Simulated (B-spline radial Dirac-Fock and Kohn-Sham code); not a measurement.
**X-ray form factors of mendelevium in several charge states**

Model: Dirac-Fock orbitals of the configuration average with a finite nucleus. Program: an atomic code on a B-spline grid.

Configurations: Md⁴⁰⁺ [Kr] 4d10 4f14 5s1; Md⁴¹⁺ [Kr] 4d10 4f14; Md⁴²⁺ [Kr] 4d10 4f13. The first column is f₀ of Md⁴⁰⁺, the others are differences from it.

| s (Å⁻¹) | Md⁴⁰⁺ | Δ Md⁴¹⁺ | Δ Md⁴²⁺ |
| --- | --- | --- | --- |
| 0 | 61.000 | -1.000 | -2.000 |
| 0.05 | 60.931 | -0.994 | -1.992 |
| 0.1 | 60.723 | -0.978 | -1.968 |
| 0.15 | 60.381 | -0.950 | -1.928 |
| 0.2 | 59.905 | -0.913 | -1.874 |
| 0.25 | 59.303 | -0.867 | -1.806 |
| 0.3 | 58.579 | -0.813 | -1.727 |
| 0.35 | 57.741 | -0.752 | -1.637 |
| 0.4 | 56.798 | -0.686 | -1.538 |
| 0.45 | 55.757 | -0.616 | -1.433 |
| 0.5 | 54.629 | -0.545 | -1.323 |
| 0.6 | 52.151 | -0.401 | -1.097 |
| 0.7 | 49.447 | -0.266 | -0.875 |
| 0.8 | 46.601 | -0.149 | -0.668 |
| 0.9 | 43.692 | -0.054 | -0.486 |
| 1 | 40.790 | +0.016 | -0.335 |
| 1.1 | 37.957 | +0.060 | -0.215 |
| 1.2 | 35.242 | +0.081 | -0.127 |
| 1.4 | 30.303 | +0.074 | -0.027 |
| 1.6 | 26.143 | +0.031 | +0.002 |

Values without a named source are computed, but for edge energies of neutral atoms, which are taken from tables.
